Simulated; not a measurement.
The numbers below are computed, except where a source is named.
Dispersion coefficients C6 (hartree bohr^6) between ground-configuration atoms and ions, from the Casimir-Polder integral (3/pi) of alpha_A(iw) alpha_B(iw). Code: a radial shooting solver on a logarithmic mesh with Libxc functionals. Model: scalar-relativistic Kohn-Sham, LB94 model potential, spin-polarised, spherical densities, finite nucleus; open shells are filled with parallel spins first (spin-orbit coupling, left out, can overturn this in heavy ions); Fermi nuclear charge, rms radius of each element as measured or else 0.836 A^(1/3) + 0.57 fm. Response by self-consistent Sternheimer equations with the Hartree and adiabatic LDA kernel, the relativistic mass of each level held fixed and spin-orbit coupling left out. For heavy and open-shell atoms this level of theory can miss by tens of per cent.

\begin{tabular}{lrrrrrr}
C6 & I2+ & Al & S & P2+ & Bh & Mo \\ \hline
I2+ & 93.67 &  &  &  &  &  \\
Al & 180.3 & 480.0 &  &  &  &  \\
S & 110.6 & 237.6 & 136.4 &  &  &  \\
P2+ & 53.47 & 111.0 & 65.15 & 31.23 &  &  \\
Bh & 219.3 & 481.7 & 270.3 & 128.9 & 540.3 &  \\
Mo & 209.5 & 516.0 & 267.6 & 126.0 & 540.6 & 565.1 \\
\end{tabular}

Static polarisabilities (bohr^3): I2+ ([Kr] 4d10 5s2 5p3) 13.50, Al ([Ne] 3s2 3p1) 57.23, S ([Ne] 3s2 3p4) 19.94, P2+ ([Ne] 3s2 3p1) 8.864, Bh ([Rn] 5f14 6d5 7s2) 44.03, Mo ([Kr] 4d5 5s1) 58.19. The combination rule 2 Ca Cb / ((alpha_b/alpha_a) Ca + (alpha_a/alpha_b) Cb) gives 214.8 for I2+-Bh, against 219.3 from the integral.

Run times: 6 timed runs behind this needed 0.4 to 4 s of wall time each (median 0.79 s), on one thread (processor not recorded).
